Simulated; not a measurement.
Program: an electronic-structure code. Geometries: PBE0-D4/def2-TZVP. ΔE: electronic, gas phase. CCSD(T)/CBS adds triple-zeta CCSD(T) − MP2 to the extrapolated MP2 energy (def2 sets, frozen cores). This one scheme is used for every species. Functionals use def2-TZVPP. One conformer a species, not always the lowest.

`C[S][AlH][OH]` + NH₃ → `[NH2][AlH][OH]` + CH₃SH  (ligand exchange at the Al–S bond)

`C[S][AlH][OH]`:

Cartesian coordinates in Å:
```
C 0.680 0.014 1.640
S 0.262 1.158 0.283
Al -0.518 -0.246 -1.180
O -1.074 0.288 -2.684
H 0.434 -1.019 1.390
H 1.747 0.085 1.844
H 0.122 0.306 2.529
H -0.572 -1.784 -0.848
H -1.081 1.198 -2.974
```

NH₃:

```xyz
4

N     0.150    0.238   -0.008
H    -0.634    0.309    0.629
H    -0.226    0.002   -0.918
H     0.709   -0.550    0.296
```

`[NH2][AlH][OH]`:

```xyz
7

N    -0.648   -1.035   -0.543
Al   -0.090    0.399    0.313
O     1.543    0.820    0.118
H    -0.075   -1.617   -1.132
H    -1.590   -1.386   -0.508
H    -1.079    1.240    1.212
H     1.940    1.579    0.540
```

CH₃SH:

Cartesian coordinates in Å:
```
C 0.257 0.372 0.193
S -1.039 -0.886 0.168
H 1.249 -0.076 0.147
H 0.155 0.893 1.145
H 0.130 1.093 -0.613
H -0.752 -1.396 -1.039
```

```json
{"level": "PBE", "ΔE (eV)": "0.22"}
{"level": "revPBE", "ΔE (eV)": "0.22"}
{"level": "BLYP", "ΔE (eV)": "0.11"}
{"level": "HF/def2-QZVPP", "ΔE (eV)": "0.07"}
```

Task: What does CCSD(T)/CBS give? (Estimate.)

Result: The calculation gave: +0.18 eV. The listed levels differ from it by 0.04, 0.04, -0.07, -0.11 eV.

Largest T1 diagnostic among the species: 0.012.

In def2-TZVPP, CCSD(T) changes the Hartree–Fock value by +0.08 eV (the triples alone add +0.03 eV) and MP2 changes it by +0.09 eV. Leaving LDA and LC-ωPBE aside and taking each functional with its dispersion term where it has one, the values, not all of them listed here, spread over 0.15 eV, from CAM-B3LYP-D4 to revPBE-D4. At CCSD(T), def2-SVP lies −0.05 eV from the extrapolated value and def2-TZVPP −0.02 eV.

CCSD(T)/CBS has its own doubt, a few kJ/mol and more with outer-core shells, so smaller differences from it don't rank the levels.

Wall-clock times of runs on species here (4 to 9 atoms): PBE0-D4/def2-TZVPP single point (4 runs), 0.35 to 4.7 s each; revPBE-D4/def2-TZVPP single point (4 runs), 0.3 to 3.4 s each; CAM-B3LYP-D4/def2-TZVPP single point (4 runs), 0.45 to 6 s each; CCSD(T)/def2-TZVPP single point (4 runs), 1.4 to 99 s each; PBE0-D4/def2-TZVP relaxation (4 runs), 2.4 to 26 s each; PBE0-D4/def2-TZVP vibrational analysis (4 runs), 7.5 s to 2.5 min each. They ran on 2 to 4 threads of various AMD EPYC, Arm Neoverse and Intel Xeon processors (where recorded). Some hosts were shared, so the times are rough. The program was a development build.
